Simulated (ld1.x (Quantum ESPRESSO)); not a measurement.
## Pseudopotential generation for K (Z = 19): RRKJ, PBEsol, non-relativistic.

- Element: potassium (K)
- Generator: ld1.x (Quantum ESPRESSO) 7.5
- Type: norm-conserving RRKJ (Kleinman–Bylander form)
- Functional: PBEsol
- Relativity: non-relativistic
- Frozen core: [Ne] 3s2
- Valence charge: 7
- Reference configuration: 3p6 4s1 4p0
- Partial waves: 4s (bound): rc 4.20 bohr; 3p (bound): rc 2.25 bohr; 3d channel at 0.3 Ry: rc 3.70 bohr
- Local potential: all-electron potential smoothed inside 2.45 bohr (lloc = -1)
- Core correction: a·sin(br)/r model core, default radius (core density twice the valence density)

All-electron outer shells of the reference configuration (PBEsol, non-relativistic, ld1.x):

```tsv
shell	level (eV)	outermost node (bohr)	outermost maximum (bohr)
3s	-34.96	0.48	1.08
3p	-18.83	0.45	1.15
4s	-2.29	1.59	4.23
4p	-0.80	1.88	5.71
```

Task: Does this generation succeed?

Result: No. ld1.x (Quantum ESPRESSO) 7.5 stopped with "compute_chi: n is too large": the Bessel-function wave could not be built (negative determinant in compute_phi), and the routine for χ then failed on it.

The calculation behind this lasted 0.07 s of wall time on one thread (processor not recorded).
